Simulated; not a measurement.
A set of 12 reactions (ligand exchange), with CCSD(T)/CBS values in kJ/mol:

```json
{"reaction": "`NC(S)C[SiH3]` + `NC(N)O` → `NC(O)N[SiH3]` + `CC(N)S`", "ΔE": "-49.9"}
{"reaction": "`CCO[SiH](C)F` + `O[SiH](O)S` → `C[SiH](F)S[SiH](O)O` + `CCO`", "ΔE": "33.1"}
{"reaction": "`[NH2][GeH2][CH2][SiH3]` + `[NH2][GeH2][NH2]` → `[NH2][GeH2][NH][GeH2][NH2]` + `C[SiH3]`", "ΔE": "-32.7"}
{"reaction": "`[SiH3][O][GeH3]` + `[F][AlH][SH]` → `[F][AlH][S][SiH3]` + `[OH][GeH3]`", "ΔE": "41.0"}
{"reaction": "`B[SiH2]B[SiH2]C` + `BO` → `BO[SiH2]B` + `B[SiH2]C`", "ΔE": "-76.0"}
{"reaction": "`CB1CN1[SiH3]` + `[OH][Ga]([OH])[Br]` → `[OH][Ga]([Br])[O][SiH3]` + `CB1CN1`", "ΔE": "-25.5"}
{"reaction": "`S[SiH2]S` + `OCS` → `SCO[SiH2]S` + H₂S", "ΔE": "-49.7"}
{"reaction": "`F/C=C/[S][AlH2]` + `C=N` → `C=[N][AlH2]` + `F/C=C\\S`", "ΔE": "26.6"}
{"reaction": "`CB(F)[SeH]` + H–F → `CB(F)F` + H₂Se", "ΔE": "-86.0"}
{"reaction": "`F[CH](F)[AlH][SiH3]` + `[F][AlH][SH]` → `[F][AlH][S][SiH3]` + `F[CH](F)[AlH2]`", "ΔE": "-54.8"}
{"reaction": "`C[SiH](F)CCl` + CH₃NH₂ → `CN[SiH](C)F` + `CCl`", "ΔE": "-73.5"}
{"reaction": "`BN(B)CC` + `B1N[SiH2]1` → `BN1B[SiH2]1` + `BNCC`", "ΔE": "12.1"}
```

Computed with an electronic-structure code on PBE0-D4/def2-TZVP structures; ΔE is electronic, products minus reactants. CBS: MP2 limit from def2 TZ/QZ plus the TZ coupled-cluster correction, frozen cores. This one scheme is used for every species. Double bonds are as drawn, so ΔE can hold a change between cis and trans. DFT in def2-TZVPP. B3LYP here is the variant with VWN-RPA as its local correlation; programs differ in this. For Br, Ga, Ge, Se outer-core shells are correlated without core-valence functions, which leaves a few kJ/mol of doubt a bond. Scalar relativity is left out up to krypton. One conformer a species, not always the lowest. Close contacts that the SMILES don't draw, and that count in the energies: Al···F 1.99 Å in `F[CH](F)[AlH][SiH3]`; Al···F 1.96 Å in `F[CH](F)[AlH2]`.

Problem. Give the mean, mean absolute and largest difference (level minus CCSD(T)/CBS, kJ/mol) for: PBE-D4, PBE0-D4, ωB97X-V, ωB97M-V, B2PLYP, PBE, B3LYP, MP2/def2-TZVPP, CCSD/def2-TZVPP, MP2/def2-QZVPP, SCS-MP2/def2-QZVPP, HF/CBS(def2), MP2/CBS(def2), CCSD/CBS(def2). (An estimate is asked.)

Solution. The calculation gave: 
```
             level  mean  mean absolute  largest
            PBE-D4   3.4            9.2     29.1
           PBE0-D4   2.0            6.4     17.4
           ωB97X-V  -1.6            2.2    -10.8
           ωB97M-V  -1.8            1.9    -11.5
            B2PLYP  -3.3            5.3    -13.5
               PBE   3.1            9.3     24.5
             B3LYP  -3.7            7.4    -22.3
    MP2/def2-TZVPP  -1.2            2.5     -7.6
   CCSD/def2-TZVPP  -1.3            4.6    -10.0
    MP2/def2-QZVPP  -1.2            2.9    -10.6
SCS-MP2/def2-QZVPP  -2.9            4.6    -15.0
      HF/CBS(def2)  -9.7           17.8    -42.8
     MP2/CBS(def2)  -1.0            3.6    -12.3
    CCSD/CBS(def2)  -1.1            2.5     -6.5
```

The largest T1 diagnostic in the set is 0.015, for `B[SiH2]B[SiH2]C` (customary mark 0.02).

CCSD(T)/CBS is a level of theory with its own doubt, and the functionals carry their triple-zeta basis error, so these figures describe this set and don't rank the functionals.

Wall times of runs on species here (2 to 15 atoms): PBE0-D4/def2-TZVPP single point (46 runs), 0.15 to 8.5 s each on 2 to 4 threads, plus one NVIDIA H100 GPU for 3 of the runs; B97M-V/def2-TZVPP single point (36 runs), 0.45 to 16 s each on 2 to 4 threads; wB97M-V/def2-TZVPP single point (46 runs), 0.55 to 23 s each on 2 to 4 threads, plus one NVIDIA H100 GPU for 3 of the runs; MP2/def2-QZVPP single point (37 runs), 3.9 to 46 s each on 2 to 4 threads, plus one NVIDIA H100 GPU for 4 of the runs; CCSD(T)/def2-QZVPP single point (8 runs), 0.75 s to 4.3 min each on 2 to 4 threads; PBE0-D4/def2-TZVP vibrational analysis (36 runs), 1.2 s to 3.6 min each on 2 to 4 threads, plus one NVIDIA H100 GPU for one of the runs. They ran on various AMD EPYC, Arm Neoverse and Intel Xeon processors (where recorded). Some hosts and some GPUs were shared, so the times are rough. The program was a development build.
